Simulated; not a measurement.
All-electron atom: the phosphorus ion P+ in [Ne] 3s2 3p2. All-electron calculation, Dirac Kohn-Sham, PBEsol, spin-unpolarised, spherical densities, finite nucleus; open shells are shared between the two j in proportion to 2j + 1; Fermi nuclear charge, rms radius 3.1889 fm. Program: a radial shooting solver on a logarithmic mesh with Libxc functionals.

Unscreened Slater integrals over Kohn-Sham orbitals (hartree). Large and small components are both included.

\begin{tabular}{lr}
integral & value \\ \hline
F0(3p3/2,3p3/2) & 0.42327 \\
F2(3p3/2,3p3/2) & 0.21397 \\
F0(3p3/2,3p1/2) & 0.42392 \\
G2(3p3/2,3p1/2) & 0.21426 \\
F0(3p3/2,3s1/2) & 0.45498 \\
G1(3p3/2,3s1/2) & 0.29909 \\
F0(3p3/2,2p3/2) & 0.57788 \\
F2(3p3/2,2p3/2) & 0.090705 \\
G0(3p3/2,2p3/2) & 0.036443 \\
G2(3p3/2,2p3/2) & 0.035692 \\
F0(3p1/2,3p1/2) & 0.42459 \\
F0(3p1/2,3s1/2) & 0.45581 \\
G1(3p1/2,3s1/2) & 0.29997 \\
F0(3p1/2,2p3/2) & 0.57956 \\
G2(3p1/2,2p3/2) & 0.035710 \\
F0(3s1/2,3s1/2) & 0.49515 \\
F0(3s1/2,2p3/2) & 0.65892 \\
G1(3s1/2,2p3/2) & 0.046844 \\
F0(2p3/2,2p3/2) & 1.8912 \\
F2(2p3/2,2p3/2) & 0.87112 \\
\end{tabular}

The run behind this needed 0.05 s on one thread (processor not recorded).
